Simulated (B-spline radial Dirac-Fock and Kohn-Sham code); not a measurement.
**Magnetic form factor of the 3d shell of Pa⁷⁰⁺**

System: protactinium as Pa⁷⁰⁺, [Ar] 3d3.

Input of the calculation (task.json; shells as n, l, electrons):

```json
{"items": [{
  "Z": 91,
  "q": 70,
  "cfg": [[1, 0, 2], [2, 0, 2], [2, 1, 6], [3, 0, 2], [3, 1, 6], [3, 2, 3]],
  "A": 231,
  "rrms": 5.6995,
  "do": ["scatter"],
  "s": [0.0, 0.08, 0.1, 0.12, 0.15, 0.18, 0.22, 0.26, 0.32, 0.38, 0.46, 0.56, 0.68, 0.82, 0.99, 1.2, 1.45, 1.76, 2.12, 2.57, 3.11, 3.76, 4.54],
  "pz": [0, 0.1, 0.14, 0.21, 0.3, 0.44, 0.63, 0.92, 1.3, 1.9, 2.8, 4.0, 5.8, 8.4, 12.0, 18.0, 26.0, 37.0, 54.0, 78.0, 110.0],
  "hv_scatter": [2000, 5000, 8047.8, 20000, 100000, 200000, 500000, 1000000]
}]}
```

Run with: `python xray_run.py task.json out`

Method: Dirac-Fock orbitals of the configuration average with a finite nucleus. Computed with an atomic code on a B-spline grid. ⟨j_K⟩ is the integral of the 3d radial density with the spherical Bessel function j_K(4πsr), s = sin θ/λ.

| s (Å⁻¹) | ⟨j0⟩ | ⟨j2⟩ | ⟨j4⟩ |
| --- | --- | --- | --- |
| 0 | 1.0000 | 0.0000 | 0.0000 |
| 0.08 | 0.9991 | 0.0004 | 0.0000 |
| 0.1 | 0.9986 | 0.0006 | 0.0000 |
| 0.12 | 0.9979 | 0.0008 | 0.0000 |
| 0.15 | 0.9968 | 0.0013 | 0.0000 |
| 0.18 | 0.9954 | 0.0019 | 0.0000 |
| 0.22 | 0.9931 | 0.0028 | 0.0000 |
| 0.26 | 0.9903 | 0.0039 | 0.0000 |
| 0.32 | 0.9854 | 0.0058 | 0.0000 |
| 0.38 | 0.9795 | 0.0082 | 0.0000 |
| 0.46 | 0.9701 | 0.0119 | 0.0001 |
| 0.56 | 0.9559 | 0.0175 | 0.0001 |
| 0.68 | 0.9357 | 0.0253 | 0.0003 |
| 0.82 | 0.9079 | 0.0361 | 0.0006 |
| 0.99 | 0.8686 | 0.0510 | 0.0011 |
| 1.2 | 0.8130 | 0.0715 | 0.0024 |
| 1.45 | 0.7390 | 0.0977 | 0.0047 |

Radial moments of the shell: ⟨r²⟩ = 0.01949, ⟨r⁴⟩ = 0.0006337, ⟨r⁶⟩ = 3.094e-05 in powers of bohr.
